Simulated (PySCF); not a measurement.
Ga (SMILES [Ga]), doublet.

The PySCF input:
```python
from pyscf import gto, scf, dft

mol = gto.M(
    atom='''
Ga    0.00000000    0.00000000    0.00000000
''',
    basis='3-21g',
    spin=1,
    verbose=4,
)

mf = dft.UKS(mol)
mf.xc = 'b3lyp'
mf.kernel()
mf.analyze()
```

Problem. Give the HOMO energy at the level B3LYP/3-21G (PySCF).

Solution. -3.32 eV

Problem. Give the number of basis functions at the level B3LYP/3-21G.

Solution. 22

These values belong to the state on which the SCF converged, which isn't shown to be the lowest.
